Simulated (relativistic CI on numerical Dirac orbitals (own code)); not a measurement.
One change at a time: Cn CVI

Base calculation: Dirac-Coulomb-Breit CI, separate exchange-only KLI orbitals for each configuration, a model potential for QED, unscaled Slater integrals.

Configuration list (outside the closed core 1s2): 2s2.2p3, 2s.2p4, 2p5, 2s2.2p2.3s, 2s2.2p2.3p, 2s2.2p2.3d, 2p4.3s, 2s.2p3.3s, 2p4.3p, 2p4.3d, 2s2.2p2.4s, 2s.2p3.3p, 2s2.2p2.4p, 2s2.2p.3s2, 2s2.2p2.4d, 2s2.2p2.4f, 2s.2p3.3d, 2s2.2p.3s.3p, 2s2.2p.3s.3d, 2s2.2p2.5s, 2s2.2p.3p2, 2s2.2p2.5p, 2s2.2p2.5d, 2s2.2p2.5f, 2s2.2p2.5g, 2s2.2p.3p.3d, 2s2.2p.3d2, 2s.2p2.3s2, 2s.2p3.4s, 2s.2p3.4p, 2s.2p2.3s.3p, 2s.2p3.4d, 2s.2p3.4f, 2s.2p2.3s.3d, 2s.2p2.3p2, 2s.2p2.3p.3d. Levels of other configurations are missing.

Variants: (1) QED terms removed; (2) one mean potential for all configurations. Shifts of the energy above 2s2.2p3 2P°_3/2, in eV, for the lowest level and the first level of each name with at least 55 % of one term (blank where a level changes its place among those of its configuration and J or its character, or is not in the variant):

| Level | Base | Δ(1) | Δ(2) |
| --- | --- | --- | --- |
| 2s2.2p3 2P°_3/2 | 0.0 | 0.0 | 0.0 |
| 2s2.2p3 4S°_3/2 | 11140.6 | +10.9 | +0.2 |
| 2s2.2p3 2D°_5/2 | 11151.8 | +10.9 | +0.2 |
| 2s2.2p3 2P°_1/2 | 11267.4 | +11.0 | +0.2 |
| 2s.2p4 4P_5/2 | 11771.4 | +79.4 | +0.5 |
| 2s.2p4 2S_1/2 | 11975.5 | +79.5 | +0.5 |
| 2s.2p4 4P_3/2 | 23002.2 | +90.6 | +0.5 |
| 2s.2p4 2D_5/2 | 23036.6 | +90.6 | +0.5 |
| 2s.2p4 2D_3/2 | 23189.7 | +90.7 | +0.5 |
| 2s.2p4 2P_1/2 | 23193.4 | +90.7 | +0.5 |
| 2p5 2P°_3/2 | 23893.9 | +158.5 | +1.3 |
| 2s2.2p2.3s 4P_3/2 | 30175.0 | +6.3 | -3.4 |
| 2s2.2p2.3s 2D_5/2 | 30183.9 | +6.2 | -3.3 |
| 2s2.2p2.3s 2P_1/2 | 30193.1 | +6.1 | -3.5 |
| 2s2.2p2.3s 2D_3/2 | 30200.9 | +6.2 | -3.4 |
| 2s2.2p2.3p 2F°_7/2 | 33651.1 | +27.9 | -2.5 |
| 2s2.2p2.3p 2D°_5/2 | 33707.5 | +27.9 | -2.4 |
| 2s2.2p2.3d 2G_7/2 | 33823.0 | +34.9 | -3.4 |
| 2s2.2p2.3d 4D_1/2 | 33833.6 | +34.9 | -3.5 |

At this charge energies of transitions that change n are usually good to better than 1 %, and those within a shell (Δn = 0) to a few per cent.

Ionisation energy from the two ground configurations alone: base 40586.9 eV; QED terms removed 40611.2 eV.

LS names give the leading component of a level, which can be under half, so a name can repeat, a term be missing and a line seem to break the LS rules.

Cost: 3 timed runs behind this took 1.8 to 3.6 s of wall time each, on one thread (processor not recorded).
